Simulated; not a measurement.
## Abstraction of F: CHBrF2 + C2H2N → CHBrF + C2H2FN

Species: CHBrF2 (bromodifluoromethane) `FC(F)Br`, singlet; C2H2N `[CH2]C#N`, doublet; CHBrF `F[CH]Br`, doublet; C2H2FN (fluoroacetonitrile) `N#CCF`, singlet. A radical takes F: the energy is the difference in strength between two C–F bonds in different surroundings.

Shapes, held fixed at every level: PBE0-D4/def2-TZVP. Programs: an electronic-structure code. The zero-point and thermal change to 298 K, harmonic and unscaled (PBE0-D4/def2-TZVP), is +3.9 kJ/mol.

| level | kind | ΔH(298 K) (kJ/mol) | core time (sum over the molecules) |
| --- | --- | --- | --- |
| HF/def2-SVP | Hartree–Fock | +92.9 | – |
| PBE-D4/def2-TZVPP | GGA | +83.4 | 13 s |
| r2SCAN-D4/def2-TZVPP | meta-GGA | +93.0 | 25 s |
| BHLYP-D4/def2-TZVPP | global hybrid | +84.2 | 14 s |
| PBE0-D4/def2-TZVPP | global hybrid | +83.5 | 13 s |
| r2SCAN0-D4/def2-TZVPP | global hybrid | +90.6 | 25 s |
| wB97X-V/def2-TZVPP | range-separated hybrid | +78.2 | 38 s |
| B2PLYP/def2-TZVPP | double hybrid | +76.4 | 24 s |

B2PLYP/def2-TZVPP gives ΔH(298 K) = +76.4 kJ/mol; the levels span +76.4 to +93.0. The median of the levels is +83.9. No measured value is set beside it here. Spin contamination: C2H2N (⟨S²⟩ up to 0.93). Open shells run unrestricted unless RO is named. Relativity is left out for Br unless named. Correlated rows may include outer-core shells of Br, which these sets cover unevenly. Core time is wall time times threads, on shared x86 and Arm servers, and rough.

Cost: 36 timed runs behind this (inputs of 4 to 6 atoms) took 0.95 to 41 s of wall time each (median 2 s), on 2 to 4 threads of Arm Neoverse V1 (where recorded). For example: PBE-D4/def2-TZVPP single point (4 runs), 1.1 to 1.6 s each; PBE0-D4/def2-TZVP vibrational analysis (4 runs), 22 to 41 s each. Each time covers all that its run computed. Some hosts were shared, and the program was a development build.
